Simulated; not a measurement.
The numbers below are computed, except where a source is named.
Coulomb parameter of the 3d shell of the vanadium ion V+ in the model configuration [Ar] 3d3 4s1, as a second difference U = [E(n + 0.5) + E(n - 0.5) - 2 E(n)] / (0.5)^2 with all orbitals relaxed. "Bare": the charge of the atom changes with n. "Screened": the 4s shell takes up the change at fixed total charge, which measures U(3d,3d) + U(4s,4s) - 2 U(3d,4s). Level of theory: scalar-relativistic Kohn-Sham, PBEsol, spin-unpolarised, spherical densities, point nucleus (a radial shooting solver on a logarithmic mesh with Libxc functionals). Estimate both.

Answer. U(bare) = 12.323 eV, U(screened by 4s) = 2.658 eV, against the Slater integral F0(3d,3d) = 18.403 eV with frozen orbitals.

Timing: 5 timed runs behind this needed 0.09 to 0.1 s of wall time each (median 0.09 s), on one thread (processor not recorded).
